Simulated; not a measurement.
Reactions of CH₆F₂SiSn (`F[SiH2][CH2][SnH2][F]`).

Program: an electronic-structure code. Geometries: PBE0-D4/def2-TZVP. ΔE: electronic, gas phase. CBS: MP2 limit from def2 TZ/QZ plus the TZ coupled-cluster correction, frozen cores. This one scheme is used for every species. Functionals use def2-TZVPP. Elements past krypton have def2 core potentials. For Sn outer-core shells are correlated without core-valence functions, which leaves a few kJ/mol of doubt a bond. Each species was taken in one conformer, which may not be the lowest.

| reaction | PBE0-D4 (eV) |
| --- | --- |
| `F[SiH2][CH2][SnH2][F]` + `CO[SiH2]N` → `CO[SiH2]N[SiH2]F` + `[CH3][SnH2][F]` | -0.62 |
| `F[SiH2][CH2][SnH2][F]` + `[AlH2][SH]` → `F[SiH2][S][AlH2]` + `[CH3][SnH2][F]` | -0.63 |
| `F[SiH2][CH2][SnH2][F]` + `CN[SiH](O)O` → `CN([SiH2]F)[SiH](O)O` + `[CH3][SnH2][F]` | -0.60 |
| `F[SiH2][CH2][SnH2][F]` + `C[SiH2]C=O` → `O=C[SiH2][SiH2]F` + `C[CH2][SnH2][F]` | 0.72 |
| `F[SiH2][CH2][SnH2][F]` + propane → `C[CH2][SnH2][F]` + `CC[SiH2]F` | 0.26 |
| `F[SiH2][CH2][SnH2][F]` + `CCN` → `[CH3][SnH2][F]` + `NCC[SiH2]F` | 0.15 |

Q: Give the CCSD(T)/CBS values in the same order. (Best estimate.)

A: the program gave: -0.64, -0.58, -0.61, 0.82, 0.30, 0.17 eV.

Largest T1 diagnostic: 0.015, for `O=C[SiH2][SiH2]F`.

Wall times of runs on species here: PBE0-D4/def2-TZVP vibrational analysis (9 runs), 32 s to 2.9 min each. They ran on 2 to 4 threads of various AMD EPYC and Arm Neoverse processors (where recorded), plus one NVIDIA H100 GPU for one of the runs. Some shared hosts and GPUs; development build.
